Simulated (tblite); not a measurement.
Task: What does the GFN2-xTB structure of `[SiH3]/C=C/C=C/C=C/C1=CC=NC=C1` look like in three dimensions?

Result: 
```xyz
26
C11H13NSi angstrom
Si     6.157   -0.439    0.017
C      4.354   -0.812   -0.337
C      3.313   -0.143    0.182
C      1.939   -0.440   -0.097
C      0.904    0.244    0.435
C     -0.468   -0.042    0.161
C     -1.486    0.652    0.707
C     -2.898    0.432    0.486
C     -3.832    1.226    1.163
C     -5.182    1.018    0.950
N     -5.659    0.096    0.129
C     -4.784   -0.660   -0.515
C     -3.414   -0.540   -0.379
H      6.849   -0.167   -1.246
H      6.249    0.726    0.898
H      6.765   -1.607    0.660
H      4.133   -1.632   -1.012
H      3.494    0.681    0.860
H      1.745   -1.261   -0.775
H      1.106    1.065    1.112
H     -0.662   -0.861   -0.518
H     -1.250    1.462    1.387
H     -3.499    1.994    1.845
H     -5.925    1.620    1.459
H     -5.213   -1.401   -1.177
H     -2.760   -1.189   -0.939
```

Orientation and origin are arbitrary. Atoms count from 1 in this order. The 10 C–C bonds span 1.341 Å (C2=C3, drawn double) to 1.446 Å (C7–C8, drawn single), a spread of 0.105 Å. The 6-membered ring C8–C9–C10–N11–C12–C13 has internal angles of 116.5° to 123.9°; it is planar, 0.00 Å rms from its mean plane, widest ring torsion 0°. The 13 heavy atoms lie in one plane (0.010 Å rms). Si1 (SiH3 silicon) is tetrahedral (angles from 108.9° to 110.1°).

Bonds between heavy atoms (Å): Si1–C2 1.875, C2=C3 1.341, C3–C4 1.433, C4=C5 1.349, C5–C6 1.428, C6=C7 1.347, C7–C8 1.446, C8–C9 1.401, C9–C10 1.382, C10–N11 1.323, N11–C12 1.324, C12–C13 1.382, C8–C13 1.400.

The geometry is computed with GFN2-xTB (gas phase).

Point group: near Cs, missed by 0.16 Å at most; the miss may be what the optimiser left on a soft mode. Its GFN2-xTB frequencies are all real (lowest 25 cm⁻¹). The numbers are those of one conformer (C2–C3–C4–C5 180°, C4–C5–C6–C7 180°, C6–C7–C8–C9 178°). 2 starts were optimised and ended at 0.00 and 0.02 kcal/mol (GFN2-xTB); the lowest of these is shown.

Time: 1.7 s wall. Hardware: Arm Neoverse V2, one thread, shared host. This is the geometry optimisation.
